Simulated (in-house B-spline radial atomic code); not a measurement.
Radial electron density of neutral francium, [Rn] 7s1. Level of theory: scalar-relativistic (X2C) BLYP, spin-polarised, spherical fractional occupations, Fermi nucleus of rms radius 5.6951 fm; calculated with an all-electron radial atomic-structure program (B-spline basis).

One-electron X2C: radii and densities carry no picture-change correction, so inner-shell <1/r> comes out high (for 1s by about 2 % at Z = 33, 5 % at 54, 10 % at 75, 30 % at 118) and <r> low.

Columns: r (bohr), 4πr²n(r) (electrons per bohr), bar.

```
 0.00023    4.581 #
0.000293     6.28 ##
0.000372    8.506 ##
0.000474     11.5 ###
0.000603    15.41 ####
0.000767    20.52 #####
0.000976     27.1 #######
 0.00124     35.4 #########
 0.00158    45.81 ############
 0.00201    58.28 ###############
 0.00256    72.79 ###################
 0.00326    88.64 #######################
 0.00414    104.4 ###########################
 0.00527    118.4 ###############################
 0.00671    127.9 ##################################
 0.00853    130.6 ##################################
  0.0109    125.6 #################################
  0.0138      116 ##############################
  0.0176    108.6 ############################
  0.0224    112.7 ##############################
  0.0285    132.2 ###################################
  0.0362    157.3 #########################################
  0.0461      168 ############################################
  0.0587    153.1 ########################################
  0.0746    132.9 ###################################
   0.095    138.5 ####################################
   0.121    158.5 #########################################
   0.154    144.1 ######################################
   0.196    103.3 ###########################
   0.249    96.31 #########################
   0.317    111.1 #############################
   0.403    90.18 ########################
   0.513    51.25 #############
   0.653     34.8 #########
   0.831    29.21 ########
    1.06    18.97 #####
    1.34    10.79 ###
    1.71    7.009 ##
    2.18     4.56 #
    2.77    2.307 #
    3.53   0.9123 
    4.49   0.3906 
    5.71   0.2121 
    7.26   0.1008 
    9.24  0.03133 
    11.8 0.005505 
      15 0.0005238 
      19 2.429e-05
```

On this grid the curve has 4 maxima, near 0.00853, 0.0461, 0.121, 0.317 bohr.

The 6p down radial function P(r) = rR(r), positive near the nucleus:

| r (bohr) | P |
| --- | --- |
| 0.000474 | 0.0007577 |
| 0.000767 | 0.001458 |
| 0.00124 | 0.002861 |
| 0.00201 | 0.005735 |
| 0.00326 | 0.01159 |
| 0.00527 | 0.02312 |
| 0.00853 | 0.04456 |
| 0.0138 | 0.07925 |
| 0.0224 | 0.1202 |
| 0.0362 | 0.1275 |
| 0.0587 | 0.02992 |
| 0.095 | -0.1479 |
| 0.154 | -0.1092 |
| 0.249 | 0.2158 |
| 0.403 | 0.06477 |
| 0.653 | -0.3873 |
| 1.06 | 0.09154 |
| 1.71 | 0.7418 |
| 2.77 | 0.5683 |
| 4.49 | 0.1579 |
| 7.26 | 0.01393 |

Time and hardware: the calculation behind this took 0.47 s on one thread (processor not recorded).
